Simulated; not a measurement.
Reactions of C₂H₇Al, SMILES `C[CH2][AlH2]`.

Computed with an electronic-structure code on PBE0-D4/def2-TZVP structures; ΔE is electronic, products minus reactants. CCSD(T)/CBS is the MP2 limit (def2-TZVPP, def2-QZVPP) plus CCSD(T) − MP2 in def2-TZVPP, frozen cores. This one scheme is used for every species, atoms too. DFT in def2-TZVPP. No spin–orbit coupling; open shells (•) take unrestricted orbitals. Spin–orbit coupling would lower the free atoms: a little for Al, C. For Br, Ge, Se outer-core shells are correlated without core-valence functions, so the limit isn't a true one: a few kJ/mol of doubt a bond, and 10 to 20 or more in all where bonds break to atoms. Scalar relativity is left out up to krypton. Each species was taken in one conformer, which may not be the lowest.

```tsv
reaction	CCSD/CBS(def2) (kJ/mol)	HF/CBS(def2) (kJ/mol)	r2SCAN-D4 (kJ/mol)	CCSD(T)/CBS(def2) (kJ/mol)
`C[CH2][AlH2]` + `CCSC` → `CCCSCC` + `[AlH3]`	22	23	27	22
`C[CH2][AlH2]` + `N[SiH2]N` → `N[SiH2]N[CH2][AlH2]` + CH₄	37	39	33	36
`C[CH2][AlH2]` + `CCN` → `NCC[CH2][AlH2]` + CH₄	-9	4	-17	-12
`C[CH2][AlH2]` + `C[CH]([GeH3])Br` → `C[CH2][AlH][Br]` + `C[CH2][GeH3]`	-230	-241	-232	-227
`C[CH2][AlH2]` → `[CH3][AlH2]` + `[CH2]` (triplet)	406	271	393	417
`C[CH2][AlH2]` → Al• + 2 C• + 7 H•	3356	2601	3387	3387
`C[CH2][AlH2]` + `F[SiH2][GeH3]` → `F[SiH]([AlH2])[GeH3]` + `CC`	-15	-12	-20	-16
`C[CH2][AlH2]` → `[AlH3]` + `C=C`	131	101	145	132
`C[CH2][AlH2]` + `C[Se]B[SiH3]` → `C[Se][BH][AlH2]` + `CC[SiH3]`	3	0	5	3
`C[CH2][AlH2]` + `CNC` → `C[N](C)[AlH2]` + `CC`	-115	-113	-118	-116
```

Largest T1 diagnostic: 0.018, for Al•.

Wall-clock times of runs on species here (3 to 18 atoms): PBE0-D4/def2-TZVPP single point (23 runs), 0.25 to 7.5 s each on 2 to 4 threads, plus one NVIDIA H100 GPU for one of the runs; PBE0-D4/def2-TZVP vibrational analysis (18 runs), 1.7 s to 5.2 min each on 2 to 4 threads. They ran on various AMD EPYC, Arm Neoverse and Intel Xeon processors (where recorded). Some hosts and some GPUs were shared with other jobs. The program was a development build.
